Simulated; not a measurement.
The gradient vanishes at this geometry of ZnCl2 (point group D∞h).

```xyz
3

Zn     0.0000    -0.0001     0.0000
Cl     1.4939     0.3831    -1.4259
Cl    -1.4939    -0.3832     1.4259
```
Charge 0, spin multiplicity 1.

Question: Is this stationary point a minimum or a saddle point for B3LYP (VWN5)/def2-TZVP, unrestricted as run? Give the evidence from the Hessian.

Answer: Minimum. Harmonic wavenumbers (cm⁻¹): 104, 104, 345, 495. No other multiplicity that converged ends lower. At this point <S²> = 0.00.
